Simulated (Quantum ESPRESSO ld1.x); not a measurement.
These are the eigenvalues of the occupied orbitals of an atom or ion with whole-number occupations (eV). Method: Dirac Kohn-Sham, revPBE, spin-unpolarised, spherical densities, point nucleus; computed with ld1.x of Quantum ESPRESSO 7.5.

orbital  eigenvalue
1s1/2       -109867
2s1/2      -20388.7
2p1/2      -19642.0
2p3/2      -16207.2
3s1/2      -5144.38
3p1/2      -4806.52
3p3/2      -4019.75
3d3/2      -3482.94
3d5/2      -3321.59
4s1/2      -1328.71
4p1/2      -1177.78
4p3/2      -975.009
4d3/2      -734.072
4d5/2      -696.586
4f5/2      -380.606
4f7/2      -371.047
5s1/2      -329.032
5p1/2      -271.645
5p3/2      -225.137
5d3/2      -141.277
5d5/2      -134.399
6s1/2      -90.6997
6p1/2      -73.3866
6p3/2      -64.4594

Which element is it, and in what charge state? The configuration may be excited. Open shells, if any, fill j = l - 1/2 first.

Answer. Z = 90, thorium, charge +5: Th5+ in [Hg] 6p5. The list shows which subshells hold electrons but not how many an open one holds; the 1s level, -4037.5 hartree, gives Z - s = 89.9 by -(Z - s)^2/2, which with screening and relativity narrows Z to a few neighbours, and the depths of the outer levels then fix element, charge and occupations together.

Time and hardware: the run behind this took 0.95 s on one thread (processor not recorded).
